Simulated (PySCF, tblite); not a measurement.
Isomers of C3H4F3NSi. Level: GFN2-xTB in tblite, geometry and Hessian alike; calculated harmonic values, unscaled, isolated species. Against measured fundamentals such values can be off by several per cent, at times by over 20. Modes of hydrogen on silicon can be 10 to 20 % off. One conformer each.

Electronic energies: PBE0/pcSseg-1 single points on the GFN2-xTB geometries (PySCF, gas phase).

| SMILES | electronic energy, lowest = 0 (kJ/mol) |
| --- | --- |
| [H]/N=C\C=C/[Si](F)(F)F | 70.7 |
| C[C@@H](C#N)[Si](F)(F)F | 0.0 |
| N#C[Si@@H](CF)C(F)F | 569.2 |

Task: How do GFN2-xTB zero-point energies change the relative energies?

Result: 
```
                 SMILES  ZPE (kJ/mol)  of it from modes above 1550 cm⁻¹  electronic (kJ/mol)  with ZPE, lowest = 0 (kJ/mol)  lowest mode (cm⁻¹)  rings
C[C@@H](C#N)[Si](F)(F)F         189.3                              86.4                  0.0                            0.0                  25      0
[H]/N=C\C=C/[Si](F)(F)F         187.3                              93.9                 70.7                           68.7                  27      0
    N#C[Si@@H](CF)C(F)F         174.6                              80.4                569.2                          554.5                 19i      0
```

The zero-point energies span 14.7 kJ/mol, from `N#C[Si@@H](CF)C(F)F` to `C[C@@H](C#N)[Si](F)(F)F`. Slightly imaginary modes are left out of the zero-point energy: `N#C[Si@@H](CF)C(F)F` 18.8i cm⁻¹. The order is unchanged.

Task: And how do the electronic energies of GFN2-xTB itself compare?

Result: `C[C@@H](C#N)[Si](F)(F)F` 0.0; `[H]/N=C\C=C/[Si](F)(F)F` 64.7; `N#C[Si@@H](CF)C(F)F` 565.5 kJ/mol, lowest = 0. Against the energies above, taken from the same isomer `C[C@@H](C#N)[Si](F)(F)F`, the largest difference is 6.0 kJ/mol.

Wall time of the runs with 12 atoms in the input: PBE0/pcSseg-1 NMR shielding in PySCF (3 runs), 36 to 58 s each. They ran on one thread of Arm Neoverse N1 or Intel Xeon at 2.5 GHz. The times give a sense of scale. The hosts were shared, so the times are rough.
